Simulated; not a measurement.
Coupled-cluster run, C₂H₉FSi₂ (`C[SiH2][SiH](C)F`).

```yaml
crystal:
  periodic: [false, false, false]
  atoms:
    - {symbol: C, position_ang: [-1.338873, -0.464819, 2.137595]}
    - {symbol: Si, position_ang: [0.178076, 0.080535, 1.177385]}
    - {symbol: Si, position_ang: [-0.118655, -0.145107, -1.138981]}
    - {symbol: C, position_ang: [1.317911, 0.495699, -2.133261]}
    - {symbol: F, position_ang: [-1.442263, 0.677077, -1.561082]}
    - {symbol: H, position_ang: [-2.208713, 0.128774, 1.848282]}
    - {symbol: H, position_ang: [-1.564544, -1.515028, 1.940481]}
    - {symbol: H, position_ang: [-1.183812, -0.344398, 3.211831]}
    - {symbol: H, position_ang: [1.362546, -0.741848, 1.564209]}
    - {symbol: H, position_ang: [0.508508, 1.501080, 1.491089]}
    - {symbol: H, position_ang: [-0.381931, -1.569403, -1.495180]}
    - {symbol: H, position_ang: [1.122270, 0.400766, -3.204096]}
    - {symbol: H, position_ang: [1.517427, 1.545936, -1.909536]}
    - {symbol: H, position_ang: [2.219157, -0.078365, -1.899938]}
basis:
  gaussian: {orbitals: def2-TZVPP}
correlation: {method: ccsd_t}
output: {orbitals: {seedname: orbitals}}
```

```sh
$ dft run in.yaml --threads 4 --pin off --events-out ev --progress --plain --max-ram 10444MiB
```

The program prints (abridged):

```
Functional definition: HF
1739 factors; integrals over basis functions are off by at most 1.2e-3 eV
mean field evaluation 1: about -20634.3264 eV, gradient 4.1e1 eV
mean field evaluation 2: about -20634.5620 eV, gradient 4.2e1 eV
mean field evaluation 4: about -20638.7592 eV, gradient 4.4e0 eV
mean field evaluation 8: about -20638.8354 eV, gradient 2.5e-1 eV
mean field evaluation 16: about -20638.8357 eV, gradient 1.6e-6 eV
mean field -20638.83574690 eV, -758.4632241934 hartree, gradient 1.6e-6 eV, S^2 0.000000; 0 other end points of the search recorded, 0 dependent functions left out
13 core orbitals not correlated: weight in the atoms' cores, before any rotation towards them, 1.000 or more for the frozen orbitals, at most 0.000 for the correlated occupied ones
reference -20638.83574690 eV, -758.4632241934 hartree; 16, 16 occupied and 274, 274 virtual orbitals, 1739 factors
second order -23.27599343 eV of doubles, -0.00000000 eV of singles
cycle   1  -24.25638628 eV  change   -9.8e-1 eV  update   1.0e-1
cycle   2  -24.83338379 eV  change   -5.8e-1 eV  update   3.1e-2
cycle   3  -24.95159238 eV  change   -1.2e-1 eV  update   1.5e-2
cycle   4  -24.94447473 eV  change    7.1e-3 eV  update   3.5e-3
cycle   5  -24.94247867 eV  change    2.0e-3 eV  update   1.4e-3
cycle   6  -24.94266750 eV  change   -1.9e-4 eV  update   4.2e-4
cycle   7  -24.94249336 eV  change    1.7e-4 eV  update   1.5e-4
cycle   8  -24.94245176 eV  change    4.2e-5 eV  update   4.5e-5
cycle   9  -24.94246795 eV  change   -1.6e-5 eV  update   1.8e-5
perturbative correction -0.85199675 eV, -0.0313103031 hartree
Total energy: -20664.63021161 eV, -759.4111532872 hartree
```

It took 4.3 min on 4 threads of an AMD EPYC 9R45 on a shared host, with 3.9 GiB of host memory at the peak.

The correlation energy is -25.794 eV, 3.3 % of it from (T); the T1 diagnostic reads 0.0112.
